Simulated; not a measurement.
Polarisabilities and homonuclear dispersion coefficients (atomic units). Calculated with a radial shooting solver on a logarithmic mesh with Libxc functionals: scalar-relativistic Kohn-Sham, LDA (Slater exchange, Perdew-Wang correlation), spin-polarised, spherical densities, finite nucleus; open shells are filled with parallel spins first (spin-orbit coupling, left out, can overturn this in heavy ions); Fermi nuclear charge, rms radius of each element as measured or else 0.836 A^(1/3) + 0.57 fm. Response by self-consistent Sternheimer equations with the Hartree and adiabatic LDA kernel, the relativistic mass of each level held fixed and spin-orbit coupling left out. For heavy and open-shell atoms this level of theory can miss by tens of per cent. "Uncoupled" leaves out the induced potential. Quadrupole and octupole values are given only where no p, d or f shell is open.

species      configuration  alpha1 (bohr^3)  alpha1, uncoupled  alpha2 (bohr^5)  alpha3 (bohr^7)     C6    C8  recommended alpha1
Rf2+         [Rn] 5f14 7s2            27.25              47.04            387.3             1971  235.3  9816                   -
Fe+           [Ar] 3d6 4s1            23.45              33.61                -                -  115.8     -                   -
Re2+         [Xe] 4f14 5d5            12.39              18.41                -                -  78.24     -                   -
Rf       [Rn] 5f14 6d2 7s2            101.2              203.9                -                -   1222     -          112 +/- 10
Sn       [Kr] 4d10 5s2 5p2            59.42              87.61                -                -  642.0     -            53 +/- 6
P+            [Ne] 3s2 3p2            14.35              23.23                -                -  73.68     -                   -
Sg+      [Rn] 5f14 6d3 7s2            34.99              66.77                -                -  377.8     -                   -

Recommended values: Schwerdtfeger and Nagle, table of static dipole polarisabilities (2023 update), measured or computed.

Run times: 7 timed runs behind this took 1.2 to 7.4 s of wall time each (median 4.5 s), on one thread (processor not recorded).
